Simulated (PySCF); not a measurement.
Ga2(mu-NH2)2(F)4 (F₄Ga₂H₄N₂), SMILES [NH2][Ga]([F])[F].[NH2][Ga]([F])[F] (of the two monomers; the molecule is their bridged dimer), neutral, multiplicity 1.

Geometry optimised at B3LYP-D3(BJ)/def2-SVP. The isomer is the one that the SMILES or the coordinates give; other isomers of the formula were not compared. The values are those of a single conformer.

All values below come from PySCF with r2SCAN/def2-SVP.

Symmetry labels are those of the subgroup D2h that the program uses (full group D2h).

Computed valence orbital energies around the gap with their symmetry:
```csv
orbital,symmetry,energy (eV)
HOMO−7,B3u,-9.26
HOMO−6,Ag,-9.21
HOMO−5,Au,-9.08
HOMO−4,B1g,-9.07
HOMO−3,B2u,-9.01
HOMO−2,B3g,-9.00
HOMO−1,B1u,-8.75
HOMO,B2g,-8.52
LUMO,Ag,-1.47
LUMO+1,B1u,-0.06
LUMO+2,B3u,0.35
LUMO+3,B2u,0.79
```
